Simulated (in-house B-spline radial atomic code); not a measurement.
# Cm III (Cm2+): [Ar] 3d10 4s2 (4p1/2)1 (4p3/2)4 4d10 4f14 5s2 5p6 5d10 5f7 6s2 6p6 7s2 (with a hole in an inner shell)

Computed with an all-electron radial atomic-structure program (B-spline basis): Dirac-Hartree-Fock, average of the jj configuration, Fermi nucleus of rms radius 5.81532 fm.

Effective charges: Z_r = [3n² - l(l+1)]/(2<r>) from the radius, Z_e = n√(-2ε) from the energy, and Slater's rules. Values are occupation-weighted means over j. An effective charge above Z reflects the relativistic contraction of the inner shells.

```
shell  electrons   ε (eV)  <r> (bohr)     Z_r    Z_e  Slater
   1s          2  -129280     0.01281  117.13  97.48   95.70
   2s          2   -24797     0.05287  113.48  85.38   91.85
   2p          6   -20761     0.04977  100.47  78.13   91.85
   3s          2  -6478.6      0.1378   97.98  65.46   84.75
   3p          6  -5336.2       0.142   88.00  59.41   84.75
   3d         10  -4214.5      0.1312   80.04  52.80   74.85
   4s          2  -1769.5      0.2978   80.60  45.62   68.60
   4p          5    -1350      0.3242   70.94  39.84   68.60
   4d         10  -964.57      0.3324   63.17  33.68   57.85
   4f         14  -554.84      0.3241   55.54  25.54   46.45
   5s          2   -441.9      0.6123   61.24  28.50   39.20
   5p          6  -314.44      0.6826   53.47  24.04   39.20
   5d         10  -166.76      0.7948   43.41  17.50   25.85
   6s          2  -89.627       1.331   40.58  15.40   13.30
   6p          6  -54.103       1.605   33.03  11.96   13.30
   5f          7  -38.303       1.104   28.52   8.39   16.90
   7s          2  -20.157        3.24   22.69   8.52    4.85
```

The least bound orbital is 7s1/2 at -20.16 eV, and it is also the most diffuse (<r> = 3.24 bohr). The part-filled 4p shell lies below the filled 7s shell in orbital energy.

For the 1s electron the small component carries 14.1 % of the norm, the zero-frequency Breit interaction raises the level by 592 eV, self-energy by 417.3 eV, and vacuum polarisation lowers it by 111 eV.

Time and hardware: the run behind this took 2.2 s of wall time on one thread (processor not recorded).
